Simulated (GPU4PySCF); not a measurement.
Computed properties of W(Cp)2(H)2 (C10H12W), SMILES [WH2+2].c1cc[cH-]c1.c1cc[cH-]c1 (of its parts, which are bonded in the computed structure), neutral, multiplicity 1

W(Cp)2(H)2 (C10H12W), SMILES [WH2+2].c1cc[cH-]c1.c1cc[cH-]c1 (of its parts, which are bonded in the computed structure), neutral, multiplicity 1. Coordinates come from a B3LYP-D3(BJ)/def2-TZVP optimisation. The multiplicity is an assumed one; no other spin state was optimised. The isomer is the one that the SMILES or the coordinates give; other isomers of the formula were not compared. The def2 effective core potentials stand for the cores of W; spin–orbit coupling is left out. One conformer was computed; it need not be the lowest. All values are computed for the isolated molecule unless a solvent is named; none is compared with measurement here.

**Structure.** The optimised structure has C2v symmetry. All 63 harmonic modes at B3LYP-D3(BJ)/def2-TZVP (GPU4PySCF) are real, so it is a minimum.

**Vibrations.** The strongest infrared lines (harmonic, unscaled, degenerate partners summed) lie at 1964 cm⁻¹ (83 km/mol, H 99 %), 834 cm⁻¹ (59 km/mol, H 65 %, C 35 %), 1946 cm⁻¹ (53 km/mol, H 99 %). The softest mode is at 68 cm⁻¹ and the zero-point energy is 115.5 kcal/mol.

**Electronic structure.** ωB97M-V/def2-TZVPD (GPU4PySCF) places the frontier levels at -6.87 and 0.95 eV, a gap of 7.82 eV, and gives a dipole moment of 1.63 D and a mean polarisability of 140.6 bohr³. PBE/def2-TZVPD (GPU4PySCF) at the same geometry gives -3.79 and -0.76 eV, so its gap is 4.79 eV narrower. An orbital gap is neither the optical nor the fundamental gap.

**Excitations.** TDDFT-ωB97X/def2-SVPD (GPU4PySCF) has S1 at 3.48 eV (357 nm, f = 0.000, dark); the most intense of the 12 singlets computed lies at 5.28 eV (f = 0.14). T1 (TDA) is at 3.08 eV. TDDFT-PBE/def2-SVPD (GPU4PySCF) puts S1 at 3.29 eV. No vertical singlet excitation falls in the visible range (under 3.1 eV).
